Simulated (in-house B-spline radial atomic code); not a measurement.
The neptunium ion Np⁺: [Rn] 5f4 7s1 9p1 (an excited or competing configuration)

Method: Dirac-Hartree-Fock, average of configuration, Fermi nucleus of rms radius 5.74355 fm. Calculated with a B-spline radial code for spherical atoms.

Screening seen three ways: the hydrogenic charge with the same mean radius, Z_r = [3n² - l(l+1)]/(2<r>), the one with the same energy, Z_e = n√(-2ε), and Slater's rules. Values are occupation-weighted means over j. An effective charge above Z reflects the relativistic contraction of the inner shells.

```json
{"shell": "1s", "electrons": "2", "ε (eV)": "-119550", "<r> (bohr)": "0.01344", "Z_r": "111.61", "Z_e": "93.74", "Slater": "92.70"}
{"shell": "2s", "electrons": "2", "ε (eV)": "-22623", "<r> (bohr)": "0.05559", "Z_r": "107.93", "Z_e": "81.55", "Slater": "88.85"}
{"shell": "2p", "electrons": "6", "ε (eV)": "-19101", "<r> (bohr)": "0.05189", "Z_r": "96.35", "Z_e": "74.94", "Slater": "88.85"}
{"shell": "3s", "electrons": "2", "ε (eV)": "-5827.3", "<r> (bohr)": "0.1447", "Z_r": "93.31", "Z_e": "62.09", "Slater": "81.75"}
{"shell": "3p", "electrons": "6", "ε (eV)": "-4823", "<r> (bohr)": "0.1483", "Z_r": "84.29", "Z_e": "56.48", "Slater": "81.75"}
{"shell": "3d", "electrons": "10", "ε (eV)": "-3805.4", "<r> (bohr)": "0.1366", "Z_r": "76.87", "Z_e": "50.17", "Slater": "71.85"}
{"shell": "4s", "electrons": "2", "ε (eV)": "-1551", "<r> (bohr)": "0.3143", "Z_r": "76.36", "Z_e": "42.71", "Slater": "65.25"}
{"shell": "4p", "electrons": "6", "ε (eV)": "-1213.3", "<r> (bohr)": "0.3362", "Z_r": "68.41", "Z_e": "37.77", "Slater": "65.25"}
{"shell": "4d", "electrons": "10", "ε (eV)": "-829.39", "<r> (bohr)": "0.351", "Z_r": "59.83", "Z_e": "31.23", "Slater": "53.85"}
{"shell": "4f", "electrons": "14", "ε (eV)": "-444.66", "<r> (bohr)": "0.3472", "Z_r": "51.84", "Z_e": "22.87", "Slater": "42.45"}
{"shell": "5s", "electrons": "2", "ε (eV)": "-371.69", "<r> (bohr)": "0.6576", "Z_r": "57.02", "Z_e": "26.13", "Slater": "35.35"}
{"shell": "5p", "electrons": "6", "ε (eV)": "-262.59", "<r> (bohr)": "0.7338", "Z_r": "49.74", "Z_e": "21.97", "Slater": "35.35"}
{"shell": "5d", "electrons": "10", "ε (eV)": "-132.33", "<r> (bohr)": "0.8658", "Z_r": "39.85", "Z_e": "15.59", "Slater": "21.85"}
{"shell": "6s", "electrons": "2", "ε (eV)": "-73.053", "<r> (bohr)": "1.458", "Z_r": "37.03", "Z_e": "13.90", "Slater": "11.85"}
{"shell": "6p", "electrons": "6", "ε (eV)": "-43.306", "<r> (bohr)": "1.755", "Z_r": "30.20", "Z_e": "10.70", "Slater": "11.85"}
{"shell": "5f", "electrons": "4", "ε (eV)": "-22.928", "<r> (bohr)": "1.342", "Z_r": "23.47", "Z_e": "6.49", "Slater": "13.95"}
{"shell": "7s", "electrons": "1", "ε (eV)": "-16.006", "<r> (bohr)": "3.58", "Z_r": "20.53", "Z_e": "7.59", "Slater": "4.20"}
{"shell": "9p", "electrons": "1", "ε (eV)": "-2.4547", "<r> (bohr)": "16.37", "Z_r": "7.36", "Z_e": "3.82", "Slater": "2.00"}
```

The least bound orbital is 9p3/2 at -2.412 eV, and it is also the most diffuse (<r> = 16.66 bohr).

Spin-orbit splittings of the orbital energies (j = l + 1/2 above j = l - 1/2 when positive): 2p 4044 eV, 3p 943.8 eV, 3d 188.9 eV, 4p 250.5 eV, 4d 46.25 eV, 4f 12.01 eV, 5p 59.72 eV, 5d 9.117 eV, 6p 10.71 eV, 5f 0.8982 eV, 9p 0.1268 eV.

For the 1s electron the small component carries 13.1 % of the norm, the zero-frequency Breit interaction raises the level by 530.7 eV, self-energy by 365.8 eV, and vacuum polarisation lowers it by 92.7 eV.

Cost: the run behind this took 4.7 s on one thread (processor not recorded).
